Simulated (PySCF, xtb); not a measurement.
C₃H₉FSi, SMILES CC[Si@H](C)F. One conformer was computed; it need not be the lowest.

Harmonic wavenumbers (cm⁻¹) from GFN2-xTB in xtb 6.7.1 at its own minimum, in rising order: 49, 100, 137, 186, 198, 257, 298, 619, 643, 669, 733, 763, 801, 834, 845, 982, 1024, 1079, 1237, 1295, 1377, 1420, 1477, 1481, 1484, 1512, 1515, 2283, 2963, 2980, 3019, 3029, 3031, 3038, 3043, 3050.

Task: What does PySCF 2.14.0 with PBE-D3(BJ)/def2-SVP give at its own minimum? (The exact figures need the calculation; the answer reports its results.)

Result: 61, 141, 146, 183, 224, 269, 309, 587, 617, 687, 739, 752, 801, 859, 890, 951, 954, 1021, 1202, 1214, 1220, 1346, 1377, 1379, 1385, 1425, 1430, 2154, 2964, 2970, 2976, 3020, 3048, 3050, 3073, 3081. Paired by order, the mean absolute difference is 43 cm⁻¹ and the zero-point energies are 70.7 and 69.3 kcal/mol.
